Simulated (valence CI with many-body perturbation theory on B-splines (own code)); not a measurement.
**Cf LXVI: electric-dipole lines**

Calculated by configuration interaction combined with many-body perturbation theory (CI+MBPT): five valence electrons over a frozen Dirac-Fock core [Ar] 3d10, radial functions for each j: 11 s, 11 p, 10 d, 8 f, 5 g, 2 h, with the one-electron correlation potential Σ1, the two-electron term Σ2, the three-electron term Σ3, Breit, model QED; selected CI, second order for the rest, scaled by the run's own slope (own B-spline code, finite nucleus).

The last digits are not significant, and no measured levels were compared; by estimate large intervals hold to a few tenths of a per cent, small ones and those within an open d or f shell to about a per cent. Among the levels kept, up to 2100 cm⁻¹ of a level comes from second order outside the variational space, and about a tenth of that is noise between levels of different J, which matters for small intervals.

Lines 51 to 100 of 526 in falling wavelength, among levels below 1373.7 eV, chosen from the strongest by gf and those to the six lowest levels. Wavelengths and rates use the calculated energies. Electric multipoles are in the length gauge, E1 and E2 with the static RPA response of the core. Weak lines are less certain than strong ones. Lines between different terms over intervals too small for the method are left out, as are lines whose strength nearly cancels. Where a level lies close to another of its J and parity, the split of strength between their lines is uncertain. The highest levels of a list are the least certain.

Levels are named by their leading jj configuration (3d3/2^4 stands for four electrons in 3d with j = 3/2), which in mixed levels can hold well under half, so a name can repeat and another be missing. Letters in brackets count levels of one name in rising energy.

```
λ vac (nm)                               Upper                               Lower   A (s⁻¹)  S (a.u.)
     7.242  (4s 4p1/2^2 4p3/2 4f7/2) J=5/2 [a]  (4s^2 4p1/2 4p3/2 4f7/2) J=7/2 [b]  2.26e+10  2.54e-02
     7.227          (4s 4p1/2^2 4d3/2^2) J=5/2          (4s^2 4p1/2 4d3/2^2) J=5/2  4.41e+10  4.93e-02
     7.224  (4s 4p1/2^2 4p3/2 4f5/2) J=5/2 [b]  (4s^2 4p1/2 4p3/2 4f5/2) J=5/2 [c]  2.19e+10  2.44e-02
     7.203  (4s 4p1/2 4p3/2^2 4d3/2) J=5/2 [c]          (4s^2 4p3/2^2 4d3/2) J=5/2  2.62e+10  2.89e-02
     7.198  (4s 4p1/2^2 4p3/2 4d5/2) J=3/2 [b]      (4s^2 4p1/2 4p3/2 4d5/2) J=1/2  3.43e+10  2.53e-02
     7.177  (4s 4p1/2^2 4p3/2 4f7/2) J=7/2 [a]  (4s^2 4p1/2 4p3/2 4f7/2) J=7/2 [a]  1.94e+10  2.84e-02
     7.176  (4s 4p1/2 4p3/2^2 4d3/2) J=7/2 [c]          (4s^2 4p3/2^2 4d3/2) J=7/2  4.43e+10  6.47e-02
     7.160          (4s 4p1/2^2 4p3/2^2) J=1/2          (4s^2 4p1/2 4p3/2^2) J=1/2  7.75e+10  2.81e-02
     7.116  (4s 4p1/2^2 4p3/2 4d5/2) J=3/2 [b]  (4s^2 4p1/2 4p3/2 4d5/2) J=3/2 [b]  4.58e+10  3.26e-02
     7.107          (4s 4p1/2^2 4d5/2^2) J=3/2          (4s^2 4p1/2 4d5/2^2) J=5/2  7.18e+10  5.09e-02
     7.093  (4s 4p1/2^2 4p3/2 4d5/2) J=3/2 [a]  (4s^2 4p1/2 4p3/2 4d5/2) J=5/2 [a]  5.36e+10  3.78e-02
     7.043  (4s 4p1/2 4p3/2^2 4d3/2) J=3/2 [e]      (4s^2 4p3/2^2 4d3/2) J=3/2 [b]  3.14e+10  2.17e-02
     7.011  (4s 4p1/2^2 4d3/2 4d5/2) J=7/2 [b]      (4s^2 4p1/2 4d3/2 4d5/2) J=9/2  6.11e+10  8.31e-02
     6.997          (4s 4p1/2^2 4d5/2^2) J=7/2          (4s^2 4p1/2 4d5/2^2) J=9/2  7.04e+10  9.53e-02
     6.986  (4s 4p1/2^2 4p3/2 4f7/2) J=5/2 [b]      (4s^2 4p1/2 4p3/2 4f7/2) J=3/2  5.44e+10  5.49e-02
     6.977  (4s 4p1/2^2 4p3/2 4d5/2) J=7/2 [a]      (4s^2 4p1/2 4p3/2 4d5/2) J=9/2  2.49e+10  3.34e-02
     6.943          (4s 4p1/2^2 4d5/2^2) J=7/2          (4s^2 4p1/2 4d5/2^2) J=7/2  2.42e+10  3.19e-02
     6.928  (4s 4p1/2^2 4p3/2 4f7/2) J=5/2 [b]  (4s^2 4p1/2 4p3/2 4f7/2) J=5/2 [b]  4.91e+10  4.84e-02
     6.904  (4s 4p1/2^2 4p3/2 4f7/2) J=7/2 [a]      (4s^2 4p1/2 4p3/2 4f5/2) J=9/2  4.95e+10  6.43e-02
     6.858  (4s 4p1/2^2 4p3/2 4f7/2) J=7/2 [c]  (4s^2 4p1/2 4p3/2 4f7/2) J=9/2 [b]  5.64e+10  7.18e-02
     6.824  (4s 4p1/2^2 4p3/2 4d5/2) J=5/2 [b]  (4s^2 4p1/2 4p3/2 4d5/2) J=7/2 [b]  7.91e+10  7.44e-02
     6.817  (4s 4p1/2^2 4p3/2 4f7/2) J=7/2 [c]  (4s^2 4p1/2 4p3/2 4f7/2) J=7/2 [c]  3.48e+10  4.35e-02
     6.775  (4s 4p1/2^2 4p3/2 4f7/2) J=9/2 [b]     (4s^2 4p1/2 4p3/2 4f7/2) J=11/2  7.91e+10  1.21e-01
     6.745  (4s 4p1/2^2 4d3/2 4d5/2) J=5/2 [b]      (4s^2 4p1/2 4d3/2 4d5/2) J=7/2  4.01e+10  3.64e-02
     6.736  (4s 4p1/2^2 4p3/2 4d5/2) J=5/2 [b]  (4s^2 4p1/2 4p3/2 4d5/2) J=5/2 [b]  2.80e+10  2.53e-02
     6.711            (4s 4p1/2 4p3/2^3) J=1/2                (4s^2 4p3/2^3) J=3/2  7.46e+10  2.23e-02
     6.691  (4s 4p1/2^2 4p3/2 4f7/2) J=7/2 [c]  (4s^2 4p1/2 4p3/2 4f7/2) J=5/2 [a]  2.51e+10  2.97e-02
     6.688             (4p1/2^2 4p3/2^3) J=3/2            (4s 4p1/2 4p3/2^3) J=5/2  9.45e+10  5.58e-02
     6.686          (4s 4p1/2^2 4p3/2^2) J=3/2          (4s^2 4p1/2 4p3/2^2) J=5/2  9.08e+10  5.36e-02
     6.678  (4s 4p1/2^2 4p3/2 4f7/2) J=7/2 [b]      (4s^2 4p1/2 4p3/2 4f5/2) J=9/2  2.76e+10  3.25e-02
     6.668        (4s 4p1/2 4p3/2^3) J=3/2 [b]                (4s^2 4p3/2^3) J=3/2  5.07e+10  2.97e-02
     6.662  (4s 4p1/2^2 4p3/2 4f5/2) J=5/2 [b]  (4s^2 4p1/2 4p3/2 4f5/2) J=7/2 [b]  3.38e+10  2.96e-02
     6.607  (4s 4p1/2^2 4p3/2 4d5/2) J=7/2 [b]      (4s^2 4p1/2 4p3/2 4d5/2) J=9/2  6.02e+10  6.85e-02
     6.585  (4s 4p1/2^2 4p3/2 4d3/2) J=5/2 [b]      (4s^2 4p1/2 4p3/2 4d3/2) J=7/2  8.69e+10  7.35e-02
     6.563  (4s 4p1/2^2 4p3/2 4d3/2) J=3/2 [b]  (4s^2 4p1/2 4p3/2 4d3/2) J=5/2 [a]  4.79e+10  2.67e-02
     6.552  (4s 4p1/2^2 4p3/2 4f7/2) J=9/2 [b]  (4s^2 4p1/2 4p3/2 4f7/2) J=9/2 [a]  2.69e+10  3.74e-02
     6.482          (4s 4p1/2^2 4p3/2^2) J=1/2          (4s^2 4p1/2 4p3/2^2) J=3/2  4.75e+08  1.28e-04
     6.434  (4s 4p1/2 4p3/2^2 4d3/2) J=5/2 [e]          (4s^2 4p3/2^2 4d3/2) J=7/2  7.34e+10  5.79e-02
     6.419          (4s 4p1/2^2 4p3/2^2) J=3/2          (4s^2 4p1/2 4p3/2^2) J=3/2  3.01e+10  1.57e-02
     6.305  (4s 4p1/2^2 4p3/2 4d5/2) J=7/2 [b]  (4s^2 4p1/2 4p3/2 4d5/2) J=7/2 [a]  2.79e+10  2.76e-02
     6.302  (4s 4p1/2 4p3/2^2 4d3/2) J=3/2 [f]          (4s^2 4p3/2^2 4d3/2) J=5/2  5.21e+10  2.57e-02
     5.823  (4s 4p1/2 4p3/2^2 4d3/2) J=3/2 [a]            (4s 4p1/2 4p3/2^3) J=5/2  5.04e+10  1.97e-02
     5.743          (4s 4p1/2^2 4d3/2^2) J=3/2  (4s 4p1/2^2 4p3/2 4d3/2) J=5/2 [b]  5.00e+10  1.87e-02
     5.522  (4s^2 4p1/2 4p3/2 4d3/2) J=3/2 [a]          (4s^2 4p1/2 4p3/2^2) J=1/2  1.26e+10  4.17e-03
     5.521  (4s^2 4p1/2 4p3/2 4d3/2) J=1/2 [a]          (4s^2 4p1/2 4p3/2^2) J=1/2  1.19e+10  1.98e-03
     5.350          (4s 4p1/2^2 4d3/2^2) J=5/2  (4s 4p1/2^2 4p3/2 4d3/2) J=3/2 [b]  3.61e+10  1.64e-02
     5.309  (4s^2 4p1/2 4p3/2 4d3/2) J=5/2 [a]          (4s^2 4p1/2 4p3/2^2) J=5/2  3.00e+10  1.33e-02
     5.277  (4s^2 4p1/2 4p3/2 4d3/2) J=3/2 [a]          (4s^2 4p1/2 4p3/2^2) J=5/2  3.24e+10  9.40e-03
     5.137     (4s^2 4p1/2 4d3/2 4f7/2) J=11/2     (4s^2 4p1/2 4p3/2 4f7/2) J=11/2  4.22e+10  3.39e-02
     5.126      (4s^2 4p1/2 4p3/2 4d3/2) J=7/2          (4s^2 4p1/2 4p3/2^2) J=5/2  8.11e+09  4.32e-03
```

Cost: a run of the calculation behind this took 4.5 min of wall time on one thread of Arm Neoverse V2. The host was shared, so the time is rough.
